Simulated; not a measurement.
Consider the hydrogenolysis of a C–F bond: `CC(F)[SiH2]F` + H₂ → `CC[SiH2]F` + H–F.

Calculated with an electronic-structure code (gas phase, PBE0-D4/def2-TZVP geometries, no zero-point term in ΔE). CCSD(T)/CBS is the MP2 limit (def2-TZVPP, def2-QZVPP) plus CCSD(T) − MP2 in def2-TZVPP, frozen cores. This one scheme is used for every species. DFT in def2-TZVPP. B3LYP here is the variant with VWN-RPA as its local correlation; programs differ in this. Each species was taken in one conformer, which may not be the lowest.

`CC(F)[SiH2]F`:

Cartesian coordinates in Å:
```
C 1.017 -0.322 -0.933
C 0.520 -0.009 0.459
F 0.780 -1.102 1.296
Si -1.323 0.395 0.554
F -2.150 -0.729 -0.229
H 0.473 -1.165 -1.363
H 2.081 -0.568 -0.911
H 0.879 0.544 -1.586
H 1.081 0.841 0.872
H -1.785 0.419 1.960
H -1.572 1.696 -0.118
```

H₂:

```xyz
2

H     0.111    0.288   -0.210
H    -0.111   -0.288    0.210
```

`CC[SiH2]F`:

Cartesian coordinates in Å:
```
C -0.307 -1.348 0.327
C 0.094 -0.253 -0.659
Si 0.267 1.430 0.112
F -1.134 1.862 0.766
H -1.272 -1.130 0.791
H -0.391 -2.319 -0.167
H 0.427 -1.450 1.130
H 1.054 -0.491 -1.134
H -0.633 -0.182 -1.476
H 1.273 1.421 1.206
H 0.623 2.461 -0.897
```

H–F:

Z-matrix (Å, degrees):
```
F
H 1 0.920
```

Is it downhill or uphill in electronic energy at CCSD(T)/CBS, and by how much? (Best estimate.)

The calculation gave: Downhill: ΔE = -1.26 eV.

What do these levels give: PBE-D4, B3LYP-D4, ωB97M-V, B3LYP, MP2/def2-TZVPP, CCSD/def2-TZVPP, CCSD(T)/def2-TZVPP, HF/def2-QZVPP, MP2/def2-QZVPP, SCS-MP2/def2-QZVPP, MP2/CBS(def2), CCSD/CBS(def2)? (Best estimate.)

The calculation gave: PBE-D4 -1.11, B3LYP-D4 -1.11, ωB97M-V -1.15, B3LYP -1.13, MP2/def2-TZVPP -1.32, CCSD/def2-TZVPP -1.27, CCSD(T)/def2-TZVPP -1.24, HF/def2-QZVPP -1.24, MP2/def2-QZVPP -1.33, SCS-MP2/def2-QZVPP -1.27, MP2/CBS(def2) -1.34, CCSD/CBS(def2) -1.29 eV.

Largest T1 diagnostic among the species: 0.011.

From PBE to PBE0 (25 % exact exchange), in def2-TZVPP and without D4, ΔE moves by −0.10 eV.

Wall-clock times of runs on species here (2 to 11 atoms): B97M-V/def2-TZVPP single point (3 runs), 0.15 to 8.5 s each on 2 threads; PBE0-D4/def2-TZVPP single point (4 runs), 0.05 to 3 s each on 2 to 4 threads; CCSD(T)/def2-TZVPP single point (4 runs), 0.1 s to 2.2 min each on 2 to 4 threads, plus one NVIDIA H100 GPU for one of the runs; MP2/def2-QZVPP single point, 16 s on 4 threads. They ran on AMD EPYC 7R13 or Arm Neoverse V2 (where recorded). Some hosts and some GPUs were shared, and the program was a development build.
